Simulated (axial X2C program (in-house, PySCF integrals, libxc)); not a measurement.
**Spin–orbit effects down a group: molecules with Li (ions), CCSD(T)**

Computed with an in-house relativistic program for diatomic molecules, spin-free (one-electron X2C) or two-component (2c: spin–orbit coupling with atomic mean-field Coulomb and Gaunt terms, which also bring small scalar terms), in Dyall basis sets with cores contracted in-house; open shells are unrestricted.

Basis sets: At dyall-acv3z, Br dyall-acv3z, F dyall-av3z, I dyall-acv3z, Li dyall-av3z. Frozen shells (counts by l): LiF⁻ F 1s, Li 1s, 9 electrons correlated; LiBr⁻ Br 3s2p1d, Li 1s, 9 electrons correlated; LiI⁻ I 4s3p2d, Li 1s, 9 electrons correlated; LiAt⁻ At 5s4p3d1f, Li 1s, 9 electrons correlated. Coupled cluster in natural virtuals with an MP2 remainder. Where the outer core of a metal is frozen, bonds come out longer and ionisation energies lower.

```json
{"molecule": "LiF⁻", "spin-free state": "M_S = 1/2, Λ = 0", "Re (Å)": "1.631", "ωe (cm⁻¹)": "770.6", "De (eV)": "2.90", "2c state": "Ω = 1/2", "Re 2c (Å)": "1.631", "ωe 2c (cm⁻¹)": "770.4", "De 2c (eV)": "2.90"}
{"molecule": "LiBr⁻", "spin-free state": "M_S = 1/2, Λ = 0", "Re (Å)": "2.318", "ωe (cm⁻¹)": "420.3", "De (eV)": "1.56", "2c state": "Ω = 1/2", "Re 2c (Å)": "2.319", "ωe 2c (cm⁻¹)": "419.7", "De 2c (eV)": "1.56"}
{"molecule": "LiI⁻", "spin-free state": "M_S = 1/2, Λ = 0", "Re (Å)": "2.583", "ωe (cm⁻¹)": "351.4", "De (eV)": "1.27", "2c state": "Ω = 1/2", "Re 2c (Å)": "2.586", "ωe 2c (cm⁻¹)": "349.9", "De 2c (eV)": "1.27"}
{"molecule": "LiAt⁻", "spin-free state": "M_S = 1/2, Λ = 0", "Re (Å)": "2.683", "ωe (cm⁻¹)": "325.5", "De (eV)": "1.18", "2c state": "Ω = 1/2", "Re 2c (Å)": "2.702", "ωe 2c (cm⁻¹)": "314.5", "De 2c (eV)": "1.15"}
```

(1) Work out the shifts from the spin-free to the two-component result.

Fragments in 2c: F- + Li, Br- + Li, I- + Li, At- + Li. Each entry is the lowest single determinant of a limited PBE0 search at one distance. De goes to single-determinant-based atoms at the same level (for ions the charge split of lowest energy) and is withheld (n/a) where an atom does not fit its ground term or J level. Main or longest-lived isotopes.

Answers

(1) 

| molecule | 2c state | ΔRe (Å) | Δωe (cm⁻¹) | ΔDe (eV) |
| --- | --- | --- | --- | --- |
| LiF⁻ | Ω = 1/2 | 0.000 | -0.2 | 0.00 |
| LiBr⁻ | Ω = 1/2 | 0.001 | noise | 0.00 |
| LiI⁻ | Ω = 1/2 | 0.003 | -1.5 | 0.00 |
| LiAt⁻ | Ω = 1/2 | 0.019 | -11.0 | -0.03 |

Shifts of one unit in the last digit are rounding. Where the truncated virtual spaces of the two runs make Δωe unreliable it is marked noise.

Timing: 8 timed runs behind this (inputs of 2 atoms) took 15 to 41 s of wall time each (median 26 s), on one thread of Arm Neoverse V1 or Intel Xeon 6975P-C (Granite Rapids), where recorded. Some hosts were shared with other jobs, which can slow a run.
